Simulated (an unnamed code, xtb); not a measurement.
One start relaxed at several levels (xtb for GFN2-xTB, else the unnamed code in def2-TZVP; the unnamed code runs restricted): C2H8F2Si2 (intended: SMILES C[Si](C)(F)[SiH2]F), flat 2D drawing with 0.05 A of noise.

```xyz
14

C     -0.8784     1.4117    -0.9467
Si    -0.4865     0.0445     0.2483
C     -0.1759    -1.3998     1.4218
F     -2.2653     0.1525     0.9200
Si     1.1220    -0.0990    -0.5073
F      2.8715    -0.1803    -1.2538
H      0.0359     1.4283    -1.5285
H     -1.8694     1.4849    -0.5294
H     -1.1717     2.2247    -1.6697
H      1.0079    -1.4984     1.0784
H     -1.0638    -1.2798     1.7587
H      0.1211    -2.1872     2.0530
H      1.6914    -1.1830     0.3644
H      1.0609     1.0811    -1.4093
```
Charge 0, spin multiplicity 1.

Bonds are judged by distance (1.2 times the sum of covalent radii, 1.32 for bridging hydrogen, 1.5 where pieces are held stiffly; atoms across a flat four-ring of two O, N, S or halogen bridges, and doubly bridged s-block atoms, are not joined).

```
level     first stationary point  lowering from it (kcal/mol)  final structure  point group  C–Si bonds (Å)  F–Si bonds (Å)  Si–Si bonds (Å)  lowest mode (cm⁻¹)  rough cost (core-s, shared machine)
--------  ----------------------  ---------------------------  ---------------  -----------  --------------  --------------  ---------------  ------------------  -----------------------------------
GFN2-xTB                 minimum                          0.0       same bonds           Cs           1.903  1.618 to 1.635            2.305                  20                                    -
PBE                      minimum                          0.0       same bonds           Cs           1.874  1.634 to 1.636            2.371                  34                                  300
PBE0                     minimum                          0.0       same bonds           Cs      (withheld)      (withheld)       (withheld)                  36                                  800
```

### Question
Estimate the withheld PBE0 entries.

### Answer

- PBE0, C–Si bonds (Å): 1.862
- PBE0, F–Si bonds (Å): 1.613 to 1.615
- PBE0, Si–Si bonds (Å): 2.360
